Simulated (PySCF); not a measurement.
Multinuclear NMR of C₉H₉FN₂

Cartesian coordinates in Å; atom numbers follow the order of the lines, from 1:
```xyz
21

C    -3.324   -0.252    0.649
C    -2.597   -0.326   -0.695
C    -1.129   -0.161   -0.507
C    -0.391    1.000   -0.593
N     0.895    0.654   -0.307
C     2.046    1.351   -0.240
F     1.952    2.667   -0.499
C     3.225    0.753    0.072
C     3.240   -0.634    0.333
C     2.088   -1.367    0.273
C     0.882   -0.730   -0.052
N    -0.337   -1.206   -0.176
H    -3.165    0.718    1.116
H    -2.948   -1.023    1.316
H    -4.393   -0.398    0.509
H    -2.968    0.455   -1.361
H    -2.781   -1.300   -1.150
H    -0.675    2.003   -0.834
H     4.125    1.342    0.115
H     4.177   -1.105    0.581
H     2.067   -2.425    0.467
```

Computed data (PySCF): PBE0/pcSseg-1 with gauge-including orbitals, GFN2-xTB geometry. No relativistic terms, a single conformation, no solvent model, equivalent nuclei averaged.

**Question.** Predict the $^{19}$F NMR data.

**Answer.** 
```csv
atoms,environment,σ (ppm),δ (ppm)
F7,aryl fluorine,281.0,-107.6
```

Shieldings were converted by a linear fit to measured shifts: $^{19}$F: δ = 146.13 − 0.903σ +14.6 on sp3 carbon (rms 6.0 ppm, 223 shifts, 7.0 ppm with the 5 outliers that the fit left out vs CFCl3, solution or neat liquid). A few per cent of atoms miss by over 2 rms, more outside the fitted compound classes.

On a 500 MHz spectrometer $^{19}$F resonates near 470.5 MHz, so 1 ppm is 470.5 Hz.

**Question.** What are the $^{15}$N shifts?

**Answer.** 
```tsv
atoms	environment	σ (ppm)	δ (ppm)
N12	pyridine-type nitrogen of an azole	-16.3	-133.0
N5	pyrrole-type ring nitrogen	45.1	-189.6
```

Shieldings were converted by a linear fit to measured shifts: $^{15}$N (scatter 6.3 ppm rms vs CH3NO2, solution or neat liquid). Occasional misses reach two or three times the rms, and more in compound classes unlike the fitted ones.

On a 400 MHz spectrometer $^{15}$N resonates near 40.5 MHz, so 1 ppm is 40.5 Hz.

Run time: the PBE0/pcSseg-1 NMR shielding run behind this (21 atoms in its input) took 2.1 min of wall time on one thread of Arm Neoverse N1, with a peak memory of 1.1 GiB. The host was shared with other jobs.
